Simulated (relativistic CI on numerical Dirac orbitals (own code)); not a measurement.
# Forbidden lines of Es⁵⁷⁺

Method of calculation: Dirac-Coulomb-Breit CI, orbitals from a KLI potential per configuration, model QED (radiative potential, 1s self-energy scaled to tabulated hydrogen-like ionisation energies), unscaled Slater integrals (own radial code, finite nucleus).

CI space (outside the closed core [Ar] 3d10): 4s2 4p6 4d6, 4s2 4p6 4d5 4f, 4s2 4p5 4d7, 4s2 4p5 4d6 4f, 4s 4p6 4d7, 4s 4p6 4d6 4f, 4s2 4p6 4d5 5s, 4s2 4p6 4d4 4f 5s, 4s2 4p6 4d5 5d, 4s2 4p6 4d5 6s, 4s 4p6 4d6 5s, 4p6 4d8, 4p5 4d9, 4p5 4d8 4f, 4s2 4p6 4d4 5s2, 4s2 4p6 4d3 4f 5s2, 4s2 4p5 4d4 4f 5s2, 4s 4p6 4d4 4f 5s2. Double excitations out of closed p, d and f shells are left out; levels of such configurations are missing from the list, as are those of other unlisted configurations, and high levels can miss mixing partners.

| λ vac (Å) | Lower | Upper | Type | A (s⁻¹) | log gf |
| --- | --- | --- | --- | --- | --- |
| 132.25 | 4s2 4p6 4d6 5D_3 [19] | 4s2 4p6 4d6 3F_3 [33] | M1 | 4.31e+06 | -4.10 |
| 134.07 | 4s2 4p6 4d6 5D_3 [19] | 4s2 4p6 4d6 3P_2 [32] | M1 | 4.38e+06 | -4.23 |
| 136.91 | 4s2 4p6 4d6 3H_4 [18] | 4s2 4p6 4d6 1G_4 [31] | M1 | 6.59e+06 | -3.78 |
| 138.56 | 4s2 4p6 4d6 3G_5 [7] | 4s2 4p6 4d6 1G_4 [24] | M1 | 3.13e+06 | -4.09 |
| 138.95 | 4s2 4p6 4d6 3F_4 [1] | 4s2 4p6 4d6 3D_3 [10] | M1 | 1.44e+06 | -4.53 |
| 141.16 | 4s2 4p6 4d6 3H_5 [20] | 4s2 4p6 4d6 1G_4 [31] | M1 | 4.00e+06 | -3.97 |
| 142.73 | 4s2 4p6 4d6 5D_3 [4] | 4s2 4p6 4d6 5D_3 [19] | M1 | 3.77e+06 | -4.09 |
| 143.18 | 4s2 4p6 4d6 5D_4 [5] | 4s2 4p6 4d6 5D_3 [19] | M1 | 3.17e+06 | -4.17 |
| 143.36 | 4s2 4p6 4d6 5D_2 [16] | 4s2 4p6 4d6 3P_1 [30] | M1 | 1.50e+07 | -3.86 |
| 144.32 | 4s2 4p6 4d6 1G_4 [13] | 4s2 4p6 4d6 3F_4 [27] | M1 | 1.70e+06 | -4.32 |
| 144.77 | 4s2 4p6 4d6 3F_2 [9] | 4s2 4p6 4d6 3F_2 [25] | M1 | 2.65e+06 | -4.38 |
| 145.62 | 4s2 4p6 4d6 3F_3 [14] | 4s2 4p6 4d6 3F_4 [27] | M1 | 2.27e+06 | -4.19 |
| 145.87 | 4s2 4p6 4d6 5D_4 [5] | 4s2 4p6 4d6 3H_4 [18] | M1 | 7.61e+06 | -3.66 |
| 146.32 | 4s2 4p6 4d6 3G_5 [7] | 4s2 4p6 4d6 1I_6 [21] | M1 | 9.81e+05 | -4.39 |
| 146.40 | 4s2 4p6 4d6 3H_6 [8] | 4s2 4p6 4d6 1I_6 [21] | M1 | 2.30e+06 | -4.02 |
| 148.67 | 4s2 4p6 4d6 3F_4 [1] | 4s2 4p6 4d6 3G_5 [7] | M1 | 1.17e+06 | -4.37 |
| 149.28 | 4s2 4p6 4d6 3P_2 [2] | 4s2 4p6 4d6 3F_2 [9] | M1 | 3.37e+06 | -4.25 |
| 150.03 | 4s2 4p6 4d6 3G_5 [7] | 4s2 4p6 4d6 3H_5 [20] | M1 | 1.54e+06 | -4.24 |
| 150.11 | 4s2 4p6 4d6 3H_6 [8] | 4s2 4p6 4d6 3H_5 [20] | M1 | 3.05e+06 | -3.95 |
| 150.50 | 4s2 4p6 4d6 3F_2 [9] | 4s2 4p6 4d6 3F_3 [22] | M1 | 1.73e+06 | -4.39 |
| 151.82 | 4s2 4p6 4d6 5D_3 [4] | 4s2 4p6 4d6 5D_2 [16] | M1 | 9.14e+06 | -3.80 |
| 152.48 | 4s2 4p6 4d6 3D_3 [10] | 4s2 4p6 4d6 3F_3 [22] | M1 | 2.53e+06 | -4.21 |
| 154.66 | 4s2 4p6 4d6 5D_1 [6] | 4s2 4p6 4d6 5D_0 [17] | M1 | 1.34e+07 | -4.32 |
| 155.15 | 4s2 4p6 4d6 3G_5 [7] | 4s2 4p6 4d6 3H_4 [18] | M1 | 1.36e+06 | -4.36 |
| 155.23 | 4s2 4p6 4d6 3P_0 [3] | 4s2 4p6 4d6 3P_1 [12] | M1 | 2.47e+06 | -4.57 |
| 158.33 | 4s2 4p6 4d6 3F_4 [1] | 4s2 4p6 4d6 5D_4 [5] | M1 | 5.36e+06 | -3.74 |
| 158.39 | 4s2 4p6 4d6 5D_1 [6] | 4s2 4p6 4d6 5D_2 [16] | M1 | 2.89e+06 | -4.27 |
| 158.88 | 4s2 4p6 4d6 3F_4 [1] | 4s2 4p6 4d6 5D_3 [4] | M1 | 4.49e+06 | -3.93 |
| 162.47 | 4s2 4p6 4d6 3P_2 [2] | 4s2 4p6 4d6 5D_1 [6] | M1 | 6.25e+06 | -4.13 |
| 170.01 | 4s2 4p6 4d6 3P_2 [2] | 4s2 4p6 4d6 5D_3 [4] | M1 | 1.66e+06 | -4.30 |

Terms are leading LS components. Brackets give the number of a level in order of energy, since labels repeat. The list gives strong lines, with weight on those to low levels, among the lowest 400 of 8057 levels, so that lines to higher ones, which can be the strongest, are missing. Levels whose partners in the same complex of configurations lie outside the list can be far off, and so can their lines. Rates are taken at the computed energies, electric ones in the length gauge.

At this charge energies of transitions that change n are usually good to better than 1 %, and those within a shell (Δn = 0) to a few per cent.

LS names give the leading component of a level, which can be under half, so a name can repeat, a term be missing and a line seem to break the LS rules.

Timing: the run behind this took 7.4 s on one thread of Intel Xeon 6975P-C (Granite Rapids). The host was shared, so the time is rough.
